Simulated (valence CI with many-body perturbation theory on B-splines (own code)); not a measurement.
# Level structure of Pa2+

Method: valence CI with perturbative core correlation (CI+MBPT): three valence electrons over a frozen Dirac-Fock core [Rn], a basis of 8 s, 8 p, 9 d, 9 f, 6 g, 3 h, 2 i functions for each j, with the one-electron correlation potential Σ1 (screened to all orders), the two-electron term Σ2, the three-electron term Σ3, Breit, model QED; the open f shell's mean field enters the energy denominators; selected single and double excitations, second order for the rest, scaled by the run's own slope (own B-spline code, finite nucleus).

With an open or low-lying f shell, different configurations can be misplaced against each other by up to about 5,000 cm⁻¹. No measured levels were compared; by estimate terms of the open shell hold to a few per cent of their energy, and close levels can change places; configurations with another count of f electrons can be misplaced by thousands of cm⁻¹. Core correlation moves these levels by up to 26000 cm⁻¹, and in measured spectra 5 to 20 % of such shifts remained as error; rates that hang on mixing are uncertain with them.

Levels 1 to 45 of 62, with energies above the lowest level, 5f2.6d 4K_11/2. "Leading %" is the weight of the configuration and term that name the level; weights of strongly mixed levels are sums over their largest components and can fall short. Lifetimes count E1, E2, E3, M1 and M2 decay at the calculated energies, and are blank where another channel may lead or the interval is too uncertain; long ones can be off by a factor of two.

```
No.  Configuration  Term     J  E (cm⁻¹)  Leading %  Second component      g  Lifetime
  1         5f2.6d    4K  11/2       0.0         69    24 % 5f2.6d 2I  0.827          
  2         5f2.6d    2H   9/2      1445         50    43 % 5f2.6d 4I  0.839          
  3         5f2.6d    4G   5/2      1474         52    26 % 5f2.6d 2F  0.733          
  4         5f2.6d    4H   7/2      3164         61    14 % 5f2.7s 4H  0.730     149 s
  5            5f3   4I°   9/2      3547         63      18 % 5f3 2H°  0.784          
  6         5f2.6d    2H   9/2      4116         46    40 % 5f2.6d 4I  0.859          
  7         5f2.6d    2H  11/2      4435         49    21 % 5f2.6d 4K  1.012    877 ms
  8         5f2.6d    4K  13/2      4615         90     8 % 5f2.6d 2I  0.975    309 ms
  9         5f2.6d    4G   7/2      5073         60    22 % 5f2.7s 4H  0.928          
 10         5f2.7s    4H   9/2      5519         40    26 % 5f2.7s 2H  0.973          
 11         5f2.7s    4H   7/2      5767         51    14 % 5f2.6d 4H  0.762          
 12         5f2.6d    4I  11/2      6203         88     7 % 5f2.6d 2H  0.970          
 13         5f2.6d    2P   1/2      6639         58    15 % 5f2.6d 4D  1.000     750 s
 14         5f2.6d    4G   5/2      6918         35     8 % 5f2.6d 2D  0.914    731 ms
 15            5f3   4I°  11/2      7374         82    9 % 5f.6d2 4I°  0.975          
 16         5f2.6d    4H   9/2      7429         65    17 % 5f2.7s 2H  0.979          
 17         5f2.7s    4F   3/2      7650         61    16 % 5f2.6d 4F  0.477    7.70 s
 18            5f3   4F°   3/2      7692         44      22 % 5f3 2D°  0.617   54.7 μs
 19         5f2.6d    4G   9/2      8656         66    10 % 5f2.6d 2H  1.088          
 20         5f2.6d    4H   7/2      8713         67    18 % 5f2.6d 2G  0.762   4.01 μs
 21         5f2.7s    4F   5/2      8931         40    16 % 5f2.7s 2F  1.017   91.8 ms
 22         5f2.6d    4K  15/2      9035         99                    1.089    258 ms
 23         5f2.6d    4P   3/2      9333         44    24 % 5f2.6d 2D  1.296          
 24            5f3   2G°   9/2      9354         22      21 % 5f3 2H°  0.979   55.7 μs
 25         5f2.7s    4H  11/2      9399         34    31 % 5f2.6d 4H  1.129          
 26         5f2.6d    4I  13/2      9618         86    10 % 5f2.6d 2K  1.091          
 27         5f2.6d    2I  11/2      9668         36    21 % 5f2.7s 4H  1.042          
 28            5f3   4F°   5/2      9938         35      21 % 5f3 4G°  0.879    136 μs
 29         5f2.6d    4P   1/2     10232         65    13 % 5f2.6d 4D  2.027          
 30         5f2.6d    4F   7/2     10255         19    16 % 5f2.6d 2G  1.037          
 31         5f2.7s    4H   9/2     10428         38    23 % 5f2.7s 2H  0.973          
 32         5f2.6d    4G   5/2     10435         35    24 % 5f2.6d 2F  0.857          
 33         5f2.6d    2I  13/2     10468         56    28 % 5f2.6d 4H  1.114          
 34            5f3   4I°  13/2     10616         86    7 % 5f.6d2 4I°  1.098    304 μs
 35         5f2.6d    2H   9/2     10687         21    17 % 5f2.6d 2G  1.028          
 36            5f3   2G°   7/2     10706         26   22 % 5f.6d2 2G°  0.935          
 37         5f2.6d    4G   5/2     10730         28    25 % 5f2.6d 4P  1.039          
 38         5f2.6d    2F   7/2     10831         63    11 % 5f2.6d 4G  1.078          
 39         5f2.6d    4F   3/2     10953         55    22 % 5f2.7s 4F  0.486          
 40            5f3   4G°   5/2     11143         33      30 % 5f3 4F°  0.817    107 μs
 41         5f2.6d    2D   3/2     11171         33    20 % 5f2.6d 4D  1.106          
 42         5f2.6d    4H  11/2     11567         49    14 % 5f2.7s 4H  1.112          
 43         5f.6d2   4H°   7/2     11644         37      14 % 5f3 4F°  0.881          
 44         5f2.7s    2F   5/2     11835         34    18 % 5f2.6d 4G  0.885          
 45            5f3   4S°   3/2     11855         41      21 % 5f3 2P°  1.483   35.7 μs
```

Names give the largest LS component (configuration and term), which can be under half, so a name can repeat, a term be missing and a line seem to break the LS rules; names also repeat where a configuration has a term twice.

Where two levels of one J and parity lie close, their mixing, g and order are uncertain.

The ionisation energy to 5f2 3H_4 of the next ion comes out as 18.903 eV (NIST: 18.6 ± 0.4 eV (semi-empirical)). All 62 levels together are meant to be complete up to 14127 cm⁻¹.

Cost: the calculation behind this took 6.3 min on one thread of Intel Xeon at 2.3 GHz. The host was shared with other jobs, which can slow a run.
